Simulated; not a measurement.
One change: `FC(F)I` becomes `[F][SnH]([F])[I]`.

PBE0-D4/def2-TZVP geometries, multiplicity 1.

Elements past krypton have def2 core potentials.

| property | `FC(F)I` |
| --- | --- |
| HOMO energy (ωB97M-V/def2-TZVPP) / eV | -10.16 |
| zero-point energy (PBE0-D4/def2-TZVP) / kJ/mol | 58.8 |
| HOMO–LUMO gap (B3LYP/def2-TZVPP) / eV | 6.04 |
| size of the dipole moment (B3LYP/def2-TZVPP) / D | 1.28 |
| size of the dipole moment (ωB97M-V/def2-TZVPP) / D | 1.28 |
| size of the dipole moment (PBE/def2-TZVPP) / D | 1.19 |

**Question.** What does the change do to each property? (Estimate.)

**Answer.** The calculation gave: 
| property | `[F][SnH]([F])[I]` | shift |
| --- | --- | --- |
| HOMO energy (ωB97M-V/def2-TZVPP) / eV | -10.63 | -0.47 |
| zero-point energy (PBE0-D4/def2-TZVP) / kJ/mol | 30.0 | -28.8 |
| HOMO–LUMO gap (B3LYP/def2-TZVPP) / eV | 5.48 | -0.56 |
| size of the dipole moment (B3LYP/def2-TZVPP) / D | 2.98 | 1.70 |
| size of the dipole moment (ωB97M-V/def2-TZVPP) / D | 2.97 | 1.69 |
| size of the dipole moment (PBE/def2-TZVPP) / D | 2.78 | 1.59 |

With PBE0 the HOMO falls by 0.53 eV and the LUMO falls by 1.04 eV, so the gap narrows by about 0.51 eV. PBE moves the HOMO by -0.55 eV and ωB97M-V by -0.47 eV. Dipoles are sizes alone; their direction can turn.

B3LYP here is the variant with VWN-RPA as its local correlation; programs differ in this.

Spin–orbit coupling is left out; it splits and shifts lone-pair levels of the heavy atoms by tenths of an eV.

Positive LUMOs are unbound, so they and the gaps depend on the basis.

Wall times of runs on species here (5 atoms): PBE0-D4/def2-TZVPP single point (2 runs), 1.7 to 3.4 s each; B97M-V/def2-TZVPP single point (2 runs), 4.2 to 7 s each; wB97M-V/def2-TZVPP single point (2 runs), 5.5 to 10 s each; PBE0-D4/def2-TZVP relaxation (2 runs), 15 to 28 s each; PBE0-D4/def2-TZVP vibrational analysis (2 runs), 48 to 81 s each. They ran on 2 threads of AMD EPYC 7R13 (where recorded). Some hosts were shared, so the times are rough. The program was a development build.
